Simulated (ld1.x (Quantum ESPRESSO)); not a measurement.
# Building the TM semilocal potential for Cu (PW91, scalar-relativistic).

```json
{"Element": "Cu (Z = 29)", "Generator": "ld1.x (Quantum ESPRESSO) 7.5", "Type": "norm-conserving Troullier–Martins (semilocal form)", "Functional": "PW91", "Relativity": "scalar-relativistic", "Frozen core": "[Ne]", "Valence charge": "19", "Reference configuration": "3s2 3p6 3d10 4s1 4p0", "Partial waves": "3s (bound): rc 0.75 bohr; 3p (bound): rc 0.85 bohr; 3d (bound): rc 0.75 bohr", "Local potential": "the d channel", "Core correction": "none"}
```

Occupied shells without a wave of their own: 4s. They enter only through the test configuration that unscreens the potential.

All-electron outer shells of the reference configuration (PW91, scalar-relativistic, ld1.x):

```json
{"shell": "2s", "level (eV)": "-1062.70", "outermost node (bohr)": "0.07", "outermost maximum (bohr)": "0.20"}
{"shell": "2p", "level (eV)": "-917.39", "outermost node (bohr)": "–", "outermost maximum (bohr)": "0.16"}
{"shell": "3s", "level (eV)": "-114.70", "outermost node (bohr)": "0.29", "outermost maximum (bohr)": "0.61"}
{"shell": "3p", "level (eV)": "-72.19", "outermost node (bohr)": "0.26", "outermost maximum (bohr)": "0.62"}
{"shell": "3d", "level (eV)": "-5.11", "outermost node (bohr)": "–", "outermost maximum (bohr)": "0.60"}
{"shell": "4s", "level (eV)": "-4.66", "outermost node (bohr)": "0.89", "outermost maximum (bohr)": "2.27"}
{"shell": "4p", "level (eV)": "-0.75", "outermost node (bohr)": "0.97", "outermost maximum (bohr)": "3.65"}
```

(1) Estimate the cutoffs (Ry, on a coarse ladder) from which the occupation-weighted sum of valence levels, in a spherical-Bessel basis at the reference potential, stays within 10 and 1 mRy of its value at 400 Ry.

(2) Which valence shell sets the plane-wave cutoff?

(3) Tests: 3s2 3p6 3d10 4s0 4p0; 3s2 3p6 3d9 4s0 4p0; 3s2 3p6 3d8 4s0 4p0; 3s2 3p6 3d9 4s1 4p0; 3s2 3p6 3d9 4s2 4p0; 3s2 3p6 3d7 4s0 4p0; 3s2 3p6 3d9 4s1 4p1. Which has the largest error in its energy relative to the reference configuration, and how large is it?

## Answers

(1) over 300 Ry and over 300 Ry.

(2) 3d: its level needs over 300 Ry to come within 1 mRy, against 300 Ry for 3s.

(3) 3s2 3p6 3d7 4s0 4p0, with -248 meV (all-electron minus pseudo) on +128.61 eV.

Time and hardware: the run behind this took 3 s of wall time on one thread (processor not recorded).
